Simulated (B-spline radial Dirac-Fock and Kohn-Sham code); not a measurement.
# Energy-loss ionisation edge O3 (5p3/2) of Rf

System: neutral rutherfordium, configuration 1s2 2s2 2p6 3s2 3p6 3d10 4s2 4p6 4d10 4f14 5s2 5p6 5d10 5f14 6s2 6p6 6d2 7s2 (predicted ground configuration). Calculated with a radial finite-basis atomic code, using the first Born approximation with generalised oscillator strengths from a Dirac-Hartree-Slater potential (longitudinal and transverse terms; continuum final states only, so no white lines or fine structure). The edge is taken at 318.3 eV (orbital energy of the model).

Input file task.json (cfg lists n, l and occupation; rrms is the nuclear radius in fm):

```json
{"items": [{
  "Z": 104,
  "q": 0,
  "cfg": [[1, 0, 2], [2, 0, 2], [2, 1, 6], [3, 0, 2], [3, 1, 6], [3, 2, 10], [4, 0, 2], [4, 1, 6], [4, 2, 10], [4, 3, 14], [5, 0, 2], [5, 1, 6], [5, 2, 10], [5, 3, 14], [6, 0, 2], [6, 1, 6], [6, 2, 2], [7, 0, 2]],
  "A": 267,
  "rrms": 5.9532,
  "do": "eels",
  "beams": [[60, 10], [60, 100], [80, 20], [80, 100], [100, 10], [120, 5], [120, 10], [120, 20], [120, 50], [120, 100], [200, 5], [200, 20], [300, 50], [300, 100]]
}]}
```

Launch: `python xray2_run.py task.json out`

Generalised oscillator strength df/dE of the whole subshell in 10⁻³ per eV, against momentum transfer:

```csv
q (1/a₀),3 eV above,65 eV above,80 eV above,100 eV above
0.0400,2.47,1.97,1.88,1.78
0.0695,2.48,1.97,1.88,1.78
0.121,2.48,1.97,1.88,1.79
0.210,2.50,1.98,1.89,1.79
0.365,2.55,2.00,1.91,1.80
0.634,2.70,2.09,1.97,1.85
1.10,3.15,2.40,2.26,2.10
1.91,4.19,3.63,3.52,3.36
3.33,4.13,5.84,6.29,6.86
5.78,0.845,2.63,3.25,4.31
10.0,0.0525,0.201,0.257,0.364
17.5,0.00170,0.00308,0.00342,0.00408
30.3,4.05e-05,0.000211,0.000223,0.000243
```

As q goes to zero the values tend to the optical oscillator strength. At 100 eV above the edge the largest value on this grid is at q = 3.33 per a₀; a free electron at rest would take up the loss of 418 eV at q = 5.54 per a₀, where the Bethe ridge forms once the loss is well above the edge energy.
